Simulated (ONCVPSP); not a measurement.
**Logarithmic derivatives: potassium, ONCV**

K (Z = 19), optimised norm-conserving Vanderbilt (ONCV), made with ONCVPSP 4.0.1 (LDA (Perdew-Wang 92), scalar-relativistic). Core [Ne], reference 3s2 3p6 4s0.5 (charge +0.5). Waves: 3s+4s: rc 2.40 bohr, ncon 3, nbas 7, qcut 5.5 1/bohr, 3 projectors, debl 0.6 Ha; 3p: rc 2.15 bohr, ncon 4, nbas 7, qcut 5.5 1/bohr, 2 projectors, debl 3.3 Ha; d scattering state at 0.25 Ha: rc 2.30 bohr, ncon 3, nbas 7, qcut 3.6 1/bohr, 2 projectors, debl 3.1 Ha. Local part: polynomial inside 2.05 bohr (lpopt 5, dvloc0 2 Ha). Core correction: Teter function, fcfact 5.5, rcfact 1.05.

In the d channel the program set the typed energies aside and used 0.050, 3.150 Ha.

The phase is arctan(r·R′/R) of the radial function R(r), unwrapped; energies in Ha, scanned from -3 to 5 Ha. A pole is an energy at which the radial function vanishes at the test radius. The pseudo phase is shifted by a multiple of π to meet the all-electron one at the reference energy, and phase errors are pseudo minus all-electron; the curves can meet again beyond the range given. Levels narrower than the energy grid can be missing from the lists of poles.

Task: For each channel, where are the poles, and over which energies does the pseudopotential scatter like the atom?

Result:

```json
{"channel": "s", "radius (bohr)": "2.44", "reference energy (Ha)": "-0.16", "poles, all-electron": "-1.30, 2.31", "poles, pseudo": "-1.30, 2.31", "unbroken range about the reference energy with phases within 0.05 rad": "below 4.5", "phase error 1 Ha above the reference energy (rad)": "+0.000"}
{"channel": "p", "radius (bohr)": "2.18", "reference energy (Ha)": "-0.80", "poles, all-electron": "-0.48, 3.85", "poles, pseudo": "-0.48, 3.87", "unbroken range about the reference energy with phases within 0.05 rad": "the whole range", "phase error 1 Ha above the reference energy (rad)": "+0.001"}
{"channel": "d", "radius (bohr)": "2.34", "reference energy (Ha)": "0.05", "poles, all-electron": "0.47, 3.51", "poles, pseudo": "0.49, 3.53", "unbroken range about the reference energy with phases within 0.05 rad": "below 0.9", "phase error 1 Ha above the reference energy (rad)": "+0.091"}
```

Phases in the d channel:

| E (Ha) | all-electron | pseudo |
| --- | --- | --- |
| -2.98 | 1.357 | 1.358 |
| -2.76 | 1.346 | 1.348 |
| -2.54 | 1.334 | 1.336 |
| -2.32 | 1.320 | 1.323 |
| -2.10 | 1.303 | 1.306 |
| -1.88 | 1.283 | 1.287 |
| -1.66 | 1.257 | 1.262 |
| -1.44 | 1.225 | 1.231 |
| -1.22 | 1.180 | 1.188 |
| -1.00 | 1.115 | 1.126 |
| -0.78 | 1.012 | 1.026 |
| -0.56 | 0.817 | 0.837 |
| -0.34 | 0.362 | 0.389 |
| -0.12 | -0.554 | -0.547 |
| 0.10 | -1.184 | -1.185 |
| 0.32 | -1.458 | -1.451 |
| 0.54 | -1.619 | -1.601 |
| 0.76 | -1.756 | -1.719 |
| 0.98 | -1.920 | -1.848 |
| 1.20 | -2.201 | -2.042 |
| 1.42 | -2.840 | -2.450 |
| 1.64 | -3.731 | -3.336 |
| 1.86 | -4.178 | -4.037 |
| 2.08 | -4.375 | -4.323 |
| 2.30 | -4.482 | -4.460 |
| 2.52 | -4.550 | -4.542 |
| 2.74 | -4.600 | -4.597 |
| 2.96 | -4.638 | -4.638 |
| 3.18 | -4.670 | -4.670 |
| 3.40 | -4.699 | -4.698 |
| 3.62 | -4.726 | -4.722 |
| 3.84 | -4.752 | -4.745 |
| 4.06 | -4.780 | -4.766 |
| 4.28 | -4.812 | -4.788 |
| 4.50 | -4.851 | -4.810 |
| 4.72 | -4.902 | -4.834 |
| 4.94 | -4.978 | -4.860 |

Run time: the ONCVPSP run behind this took 3.3 s of wall time on one thread (processor not recorded).
